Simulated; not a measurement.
Results of a calculation; reference values are marked as such.
Task: The nobelium ion No2+, [Rn] 5f14. Code: a radial shooting solver on a logarithmic mesh with Libxc functionals. Model: non-relativistic Kohn-Sham, PBE, spin-polarised, spherical densities, point nucleus. Every spin shell is full or empty, so the densities are truly spherical. Functionals are evaluated on that one density, not self-consistently. Rank these exchange functionals by their error against the exact value of the orbitals, and give that value: LDA, PBEsol, revPBE, RPBE, PW86, WC, AM05, SOGGA, B86b, G96, revTPSS, r2SCAN, MS2.

Result: Exact: -511.509 hartree. From best to worst, with 100 (|E| - |E exact|)/|E exact| (equal figures are ties): B86b +0.01, RPBE -0.20, r2SCAN -0.21, revPBE -0.23, PW86 -0.43, G96 +0.51, WC -0.52, MS2 -0.65, revTPSS -0.85, PBEsol -1.59, SOGGA -1.59, AM05 -3.21, LDA -3.36.

Run time: the run behind this needed 0.49 s of wall time on one thread (processor not recorded).
